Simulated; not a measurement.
The nitrogen ion N2+, 5 electrons, occupied as [He] 2s2 3p1 (not the ground configuration). All-electron calculation, non-relativistic Kohn-Sham, exchange-only PBE, spin-polarised, spherical densities, point nucleus; open shells are filled with parallel spins first. Program: a radial shooting solver on a logarithmic mesh with Libxc functionals.

Radial electron density D(r) = 4 pi r^2 rho(r):

r (bohr)  D(r) (e/bohr)   spin D(r)
0.01143          0.2970  -0.0000658
0.01279          0.3645  -0.0000806
0.01442          0.4529  -0.0000998
0.01613          0.5532   -0.000121
0.01819          0.6832   -0.000149
0.02034          0.8293   -0.000179
0.02293           1.017   -0.000218
0.02565           1.224   -0.000259
0.02892           1.486   -0.000309
0.03235           1.772   -0.000360
0.03648           2.127   -0.000418
0.0408            2.504   -0.000472
0.046             2.960   -0.000525
0.05145           3.432   -0.000561
0.05801           3.981   -0.000572
0.06489           4.525   -0.000537
0.07316           5.127   -0.000423
0.08183           5.685   -0.000206
0.09226           6.253    0.000201
0.1032            6.724    0.000816
0.1164            7.126     0.00183
0.1301            7.370     0.00322
0.1467            7.455     0.00536
0.1641            7.345     0.00814
0.1851            7.010      0.0122
0.207             6.500      0.0172
0.2334            5.773      0.0240
0.261             4.976      0.0320
0.2943            4.069      0.0424
0.3292            3.252      0.0536
0.3712            2.492      0.0669
0.4151            1.955      0.0799
0.4681            1.601      0.0933
0.5236            1.480       0.104
0.5903            1.536       0.111
0.6603            1.699       0.110
0.7444            1.902       0.101
0.8327            2.035      0.0830
0.9388            2.050      0.0562
1.05              1.921      0.0290
1.184             1.650     0.00566
1.324             1.325    -0.00213
1.493            0.9719      0.0128
1.67             0.6966      0.0524
1.883            0.4974       0.121
2.106            0.4054       0.201
2.375            0.3841       0.292
2.656            0.3958       0.358
2.995            0.3967       0.384
3.35             0.3635       0.360
3.777            0.2924       0.292
4.224            0.2105       0.210
4.763            0.1287       0.129
5.327           0.07064      0.0706
6.007           0.03136      0.0314
6.719           0.01225      0.0123
7.575          0.003592     0.00359
8.473         0.0009114    0.000911
9.553         0.0001610    0.000161

D(r) has 3 maxima, at r = 0.146, 0.895, 2.83 bohr, and minima at 0.532, 2.34 bohr, inside which lie 2.08, 4.15 electrons.

Time and hardware: the calculation behind this took 0.05 s of wall time on one thread (processor not recorded).
